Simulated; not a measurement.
Reactions of ClFGeH2S, SMILES `[F][GeH]([SH])[Cl]`.

Program: an electronic-structure code. Geometries: PBE0-D4/def2-TZVP. ΔE: electronic, gas phase. CCSD(T)/CBS is the MP2 limit (def2-TZVPP, def2-QZVPP) plus CCSD(T) − MP2 in def2-TZVPP, frozen cores. This one scheme is used for every species, atoms too. Open shells (•) are unrestricted, without spin–orbit coupling. Spin–orbit coupling would lower the free atoms: a little for F. def2 core potentials past Kr. Bonds to Ge, Sb are less sure, by a few kJ/mol each and by 10 to 20 or more in all where they break to atoms, as the def2 sets lack core-valence functions. Scalar relativity is left out up to krypton. One conformer a species, not always the lowest.

Question: Order these by ΔE at CCSD(T)/CBS, lowest first. (Best estimate.)
A. `[F][GeH]([SH])[Cl]` + F• → `[F][Ge]([SH])[Cl]`• + H–F
B. `[F][GeH]([SH])[Cl]` + `CO[SiH](C)Cl` → `[SH][GeH]([Cl])[Cl]` + `CO[SiH](C)F`
C. `[F][GeH]([SH])[Cl]` + `F[C](F)F`• → `[F][Ge]([SH])[Cl]`• + `FC(F)F`
D. `[F][GeH]([SH])[Cl]` + `CC=O` → `[SH][GeH2][Cl]` + `CC(=O)F`
E. `[F][GeH]([SH])[Cl]` + `[F][Sb]([SiH3])[Cl]` → `[F][Ge]([SH])([Cl])[Cl]` + `[F][SbH][SiH3]`

Answer: A (-227.7 kJ/mol), C (-110.7 kJ/mol), B (-54.9 kJ/mol), E (+17.6 kJ/mol), D (+55.5 kJ/mol).

Largest T1 diagnostic: 0.014, for `F[C](F)F`•.

Wall times of runs on species here: PBE0-D4/def2-TZVP vibrational analysis (14 runs), 1.2 s to 2.8 min each. They ran on 2 to 4 threads of various AMD EPYC, Arm Neoverse and Intel Xeon processors (where recorded), plus one NVIDIA H100 GPU for one of the runs. Some shared hosts and GPUs; development build.
